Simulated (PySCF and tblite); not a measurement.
The numbers below are computed, except where a source is named.
System: C₆H₇NSn, numbered as in [N:1]#[C:2][C:3]1=[CH:4][C@@H:5]([SnH3:6])[CH:7]=[CH:8]1.

Level: BP86/pcSseg-1 (def2-TZVP on Sn) + D3(BJ) on PBE0-D3(BJ)/def2-SVP stationary points, with GFN2-xTB thermal terms. Rates follow Eyring's equation with the number of equivalent paths and no tunnelling. Programs: tblite and PySCF.

Spin–orbit effects of heavy atoms on shieldings are missing.

Question: Estimate the barrier and the room-temperature rate of the shift of Sn6 from C5 to C7.

Answer: The electronic barrier is 5.6 kcal/mol and ΔG‡(298 K) 4.8 kcal/mol, over a Cs saddle with an imaginary mode of 250i cm⁻¹ (GFN2-xTB). With 1 equivalent path, k is 1.8×10⁹ s⁻¹, a mean lifetime of the start of 540 ps against this motion.

Cost: the run behind this (15 atoms in its input) took 12 min on one thread of Arm Neoverse N1, with a peak memory of 0.8 GiB. The host was shared with other jobs.
